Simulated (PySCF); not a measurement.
A species of formula C5H3O3 (doublet) has this rotational fingerprint, computed with PySCF, PBE0-D3(BJ)/def2-SVP geometry optimisation, gas phase:

| Property | Result |
| --- | --- |
| Rotational constants | A = 5402, B = 1612, C = 1241 MHz |
| Dipole components | \|μa\| = 0.26 D, \|μb\| = 1.16 D, \|μc\| = 0.00 D |
| Inertial defect | 0.00 u·Å² |
| κ | -0.82 |

Task: Which structure is it? (One computed conformer of each.)
A. `[O]C(=O)c1ccco1` [radical]
B. `[O:1]=[C:2]([OH:3])[c:4]1[cH:5][c:6][o:7][cH:8]1` (doublet state) with O1–C2–O3–H 0°, O1–C2–C4–C5 180°
C. `[O:1]=[C:2]([OH:3])[c:4]1[c:5][o:6][cH:7][cH:8]1` (doublet state) with O1–C2–O3–H 0°, O1–C2–C4–C5 0°

Result: B. It is O=C(O)c1c[c]oc1, an asymmetric top, point group Cs. The candidates at the same level (rigid rotor, commonest isotopes):

```
         SMILES  A (MHz)  B (MHz)  C (MHz)  μa (D)  μb (D)  μc (D)  Δ (u·Å²)  point group           rotor
[O]C(=O)c1ccco1     5677     1628     1265    4.57    0.67    0.00      0.00           Cs  asymmetric top
O=C(O)c1[c]occ1     5630     1546     1213    1.01    2.63    0.00      0.00           Cs  asymmetric top
O=C(O)c1c[c]oc1     5402     1612     1241    0.26    1.16    0.00      0.00           Cs  asymmetric top
```

`[O]C(=O)c1ccco1` has A 5 % too high; `O=C(O)c1[c]occ1` has A 4 % too high. In the right answer the mirror of this Cs structure is the ab plane, so μc vanishes by symmetry. No structure here is proved a minimum.

Run times: of two timed runs behind this (PBE0-D3(BJ)/def2-SVP geometry optimisation; inputs of 11 atoms), the shorter needed 51 s of wall time and the longer 10 min, on one thread (processor not recorded).
